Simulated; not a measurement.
Basis-set extrapolation for CH$_{4}$AlFS, SMILES `[F][AlH][CH2]S` (PBE0-D4/def2-TZVP geometry, frozen core, the Gaussian-basis code of the program). Multiplicity 1, RHF reference.

|  | def2-TZVPP | def2-QZVPP |
| --- | --- | --- |
| HF | -779.237701 | -779.263459 |
| MP2 correlation | -0.680998 | -0.738777 |
| CCSD(T) correlation | -0.744199 | not run |

Energies in hartree. Use E(X) = E(∞) + A·exp(−7.88·√X) for Hartree–Fock and E(X) = E(∞) + B·X^(−2.97) for correlation, with X = 3 and 4, and add CCSD(T) minus MP2 of the smaller set to the MP2 limit.

Q: What is the CCSD(T) energy at the basis-set limit?

A: HF limit: -779.263459 + (-0.025758) × 0.13774 = -779.26701. MP2 limit: -0.738777 + (-0.057779) × 0.74074 = -0.78158. Higher-order term: -0.744199 − (-0.680998) = -0.06320. Total: -780.11179 hartree, 81.5 kcal/mol below CCSD(T)/def2-TZVPP.

Wall times of runs on this molecule (8 atoms): PBE0-D4/def2-TZVPP single point, 3.7 s; PBE0-D4/def2-TZVP vibrational analysis, 2 min. They ran on 2 threads of Arm Neoverse V1. The hosts were shared with other jobs. The program was a development build.
